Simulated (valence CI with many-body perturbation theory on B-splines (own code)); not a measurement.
**Valence orbitals of Sg84+**

Calculated by configuration interaction combined with many-body perturbation theory (CI+MBPT): four valence electrons over a frozen Dirac-Fock core [Ar], radial functions for each j: 7 s, 7 p, 8 d, 6 f, 4 g, 1 h, with the one-electron correlation potential Σ1, the two-electron term Σ2, the three-electron term Σ3, Breit, model QED; selected CI, second order for the rest, scaled by the run's own slope (own B-spline code, finite nucleus).

No measured spectrum was set against this ion. As an estimate, large intervals hold to a few tenths of a per cent, small ones and those within an open d or f shell to about a per cent. Excitations out of the core, of the other parity, are not computed and may begin above about 395 eV (a cautious bound); beyond it only levels of the ground parity were kept, without lifetimes. Only levels of the ground parity were solved; by the run's estimate the other parity begins above the list, which can be wrong where configurations are misplaced.

These are the spectroscopic orbitals of the CI (the correlating ones are not listed), shaped by the core and the other valence electrons. h is the expectation value of the core's Dirac-Fock operator, without the valence repulsion; Σ1 is computed up to l = 3 at one energy for each symmetry, that of its lowest orbital but kept below the first core excitation, so for empty shells it is not the orbital's own correlation shift; Breit and QED include the response of the core.

| Orbital | h (hartree) | Σ1 (cm⁻¹) | Breit (cm⁻¹) | QED (cm⁻¹) | ⟨r⟩ (bohr) |
| --- | --- | --- | --- | --- | --- |
| 4s1/2 | -304.74 | -10496 | 73842 | 57289 | 0.2202 |
| 5s1/2 | -186.26 | -3917 | 34600 | 27849 | 0.3608 |
| 6s1/2 | -125.46 | -1946 | 18612 | 15457 | 0.5372 |
| 4p1/2 | -299 | -12572 | 117057 | 12149 | 0.2135 |
| 5p1/2 | -183.44 | -4616 | 56117 | 5963 | 0.3556 |
| 6p1/2 | -123.87 | -2302 | 29934 | 3327 | 0.5334 |
| 4p3/2 | -268.34 | -9958 | 50666 | 12750 | 0.2401 |
| 5p3/2 | -168.43 | -3958 | 25393 | 6480 | 0.3888 |
| 6p3/2 | -115.44 | -2029 | 16935 | 3696 | 0.5735 |
| 3d3/2 | -477.95 | -24717 | 124271 | -5313 | 0.1051 |
| 4d3/2 | -261.21 | -12695 | 48407 | -1068 | 0.2228 |
| 5d3/2 | -164.96 | -5025 | 24002 | -379 | 0.3746 |
| 3d5/2 | -462.74 | -17779 | 67183 | 1747 | 0.1105 |
| 4d5/2 | -255.13 | -10965 | 26565 | 1484 | 0.2293 |
| 5d5/2 | -161.89 | -4211 | 13174 | 875 | 0.3826 |
| 4f5/2 | -249.17 | -30301 | 10057 | -1894 | 0.2001 |
| 5f5/2 | -159.12 | -11540 | 4464 | -893 | 0.3555 |
| 4f7/2 | -246.78 | -19964 | 2787 | -471 | 0.2033 |
| 5f7/2 | -157.86 | -7732 | 1511 | -170 | 0.3592 |
| 5g7/2 | -156.27 |  | 982 | -328 | 0.3176 |
| 5g9/2 | -155.62 |  | 100 | 46.6 | 0.3197 |

Among the shells of the start configuration 3d4, Σ1 is largest in size for 3d3/2, where it is 0.024 % of h.

Lowest root of each symmetry, sizes in configuration state functions:

| J | Parity | Roots | Reference | Variational | Second order | Change by selected CI (cm⁻¹) | Change by second order (cm⁻¹) |
| --- | --- | --- | --- | --- | --- | --- | --- |
| 0 | even | 3 | 39 | 3983 | 7018 | -16924 | -1 |
| 1 | even | 2 | 94 | 9674 | 2362 | -14205 | -1 |
| 2 | even | 5 | 136 | 15045 | 2595 | -16362 | -1 |
| 3 | even | 3 | 137 | 15531 | 4104 | -16338 | -2 |
| 4 | even | 4 | 123 | 15565 | 3431 | -14899 | -1 |
| 5 | even | 1 | 88 | 11254 | 4585 | -12742 | -5 |
| 6 | even | 1 | 56 | 8945 | 3011 | -12601 | -3 |

The calculation behind this took 18 s (wall time) on one thread of Intel Xeon at 2.3 GHz. The host was shared with other jobs, which can slow a run.
